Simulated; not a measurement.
The californium ion Cf2+, 96 electrons, occupied as [Rn] 5f8.5 7s1.5 (fractional occupations, a model configuration).

Calculated with a radial shooting solver on a logarithmic mesh with Libxc functionals: Dirac Kohn-Sham, PBE, spin-unpolarised, spherical densities, finite nucleus; open shells are shared between the two j in proportion to 2j + 1; Fermi nuclear charge, rms radius 5.84 fm (estimated from 0.836 A^(1/3) + 0.57 fm).

Energy parts (hartree):
total: -33074.5355
kinetic: 41981.4658
electron-nucleus: -86660.4489
Hartree: 12142.7705
exchange-correlation: -538.3229

Orbitals (lengths in bohr, moments of r in powers of bohr):
orbital     occ.  eigenvalue (hartree)      <r>  small-component weight
1s1/2          2             -4965.980  0.01240                1.48e-01
2s1/2          2             -951.1924  0.05117                3.53e-02
2p1/2          2             -920.5700  0.04100                3.55e-02
2p3/2          4             -727.0592  0.05209                2.92e-02
3s1/2          2             -245.5518   0.1336                1.22e-02
3p1/2          2             -231.2699   0.1250                1.22e-02
3p3/2          4             -185.9480   0.1448                1.03e-02
3d3/2          4             -163.3394   0.1244                1.02e-02
3d5/2          6             -154.4971   0.1301                9.79e-03
4s1/2          2             -65.45520   0.2887                4.55e-03
4p1/2          2             -58.83101   0.2858                4.45e-03
4p3/2          4             -46.64190   0.3239                3.73e-03
4d3/2          4             -36.13028   0.3182                3.52e-03
4d5/2          6             -33.94226   0.3293                3.35e-03
4f5/2          6             -20.09578   0.3131                3.01e-03
4f7/2          8             -19.49607   0.3184                2.94e-03
5s1/2          2             -15.59218   0.5900                1.55e-03
5p1/2          2             -12.88631   0.6086                1.45e-03
5p3/2          4              -9.78481   0.6887                1.19e-03
5d3/2          4              -5.80691   0.7557                9.78e-04
5d5/2          6              -5.34367   0.7831                9.20e-04
6s1/2          2              -2.87355    1.285                3.88e-04
6p1/2          2              -2.05312    1.420                3.16e-04
6p3/2          4              -1.53410    1.659                2.31e-04
5f5/2    3.64286              -1.02945    1.098                4.97e-04
5f7/2    4.85714              -0.96399    1.128                4.74e-04
7s1/2        1.5              -0.65969    3.125                6.70e-05

The highest occupied level is 7s1/2 at -17.951 eV. Summed over all electrons, <r^2> = 64.24 bohr^2, which gives a Langevin (diamagnetic) susceptibility term of -50.9 x 10^-6 cm^3/mol. The density falls to 0.001 e/bohr^3 at r = 4.36 bohr. The electron density at the nucleus is 1.028e+07 e/bohr^3.

Timing: the calculation behind this took 0.18 s of wall time on one thread (processor not recorded).
